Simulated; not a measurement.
`[SiH3]O[SiH2]Br` + `N[SiH3]` → `[SiH3]N[SiH2]Br` + silanol at 600 K and 1 bar (ligand exchange at the Si–O bond).

Isolated molecules relaxed with PBE0-D4/def2-TZVP; ΔE leaves out vibrations. CCSD(T)/CBS is the MP2 limit (def2-TZVPP, def2-QZVPP) plus CCSD(T) − MP2 in def2-TZVPP, frozen cores. This one scheme is used for every species. For Br outer-core shells are correlated without core-valence functions, which leaves a few kJ/mol of doubt a bond. Scalar relativity is left out up to krypton. Each species was taken in one conformer, which may not be the lowest.

```json
{"species": "`[SiH3]O[SiH2]Br`", "CCSD(T)/CBS energy (Eh)": "-3229.78766", "H − E (kJ/mol)": "186.3", "S (J/(mol·K))": "462.5"}
{"species": "`N[SiH3]`", "CCSD(T)/CBS energy (Eh)": "-346.80422", "H − E (kJ/mol)": "170.6", "S (J/(mol·K))": "320.8"}
{"species": "`[SiH3]N[SiH2]Br`", "CCSD(T)/CBS energy (Eh)": "-3209.88376", "H − E (kJ/mol)": "220.3", "S (J/(mol·K))": "459.3"}
{"species": "`O[SiH3]`", "CCSD(T)/CBS energy (Eh)": "-366.69042", "H − E (kJ/mol)": "135.7", "S (J/(mol·K))": "307.9"}
```

H − E and S are ideal-gas, rigid-rotor, harmonic terms from PBE0-D4/def2-TZVP, for one conformer and one mirror image of each species. 1 Eh = 2625.50 kJ/mol, R = 8.31446 J/(mol·K).

**Question.** By hand: ΔE, ΔH, ΔS and ΔG.

**Answer.** ΔE = (-3209.88376) + (-366.69042) − (-3229.78766) − (-346.80422) = 0.01770 Eh = 46.5 kJ/mol. Δ(H − E) = 220.3 + 135.7 − 186.3 − 170.6 = -0.9, so ΔH = 45.6 kJ/mol. ΔS = 459.3 + 307.9 − 462.5 − 320.8 = -16.1 J/(mol·K). ΔG = 45.6 − 600 × (-16.1)/1000 = 55.3 kJ/mol.

**Question.** By hand: the equilibrium constant, and the temperature at which ΔG would vanish if ΔH and ΔS stayed fixed.

**Answer.** log₁₀ K = −ΔG/(RT ln 10) = -4.8. ΔH and −TΔS have one sign here, so there is no such temperature.

ΔH outweighs TΔS. A doubt of 5 kJ/mol in ΔE shifts log₁₀ K by 0.4 here. Other conformers and mirror images would add mixing entropy, several J/(mol·K) or more a flexible species. Modes under 60 cm⁻¹, often nearly free rotors, make the harmonic entropy too high. These are equilibria of isolated gas molecules and say nothing of rates. Largest T1 diagnostic: 0.011 (customary marks: 0.02 for closed shells, 0.045 for open ones).

Wall-clock times of runs on species here (6 to 10 atoms): PBE0-D4/def2-TZVPP single point (4 runs), 0.6 to 4.5 s each on 2 to 4 threads; CCSD(T)/def2-TZVPP single point (4 runs), 2 to 87 s each on 2 to 4 threads, plus one NVIDIA H100 GPU for one of the runs; PBE0-D4/def2-TZVP relaxation (4 runs), 4 to 29 s each on 2 to 4 threads, plus one NVIDIA H100 GPU for one of the runs; CCSD(T)/def2-QZVPP single point, 49 s on 4 threads. They ran on various AMD EPYC, Arm Neoverse and Intel Xeon processors (where recorded). Some hosts and some GPUs were shared with other jobs. The program was a development build.
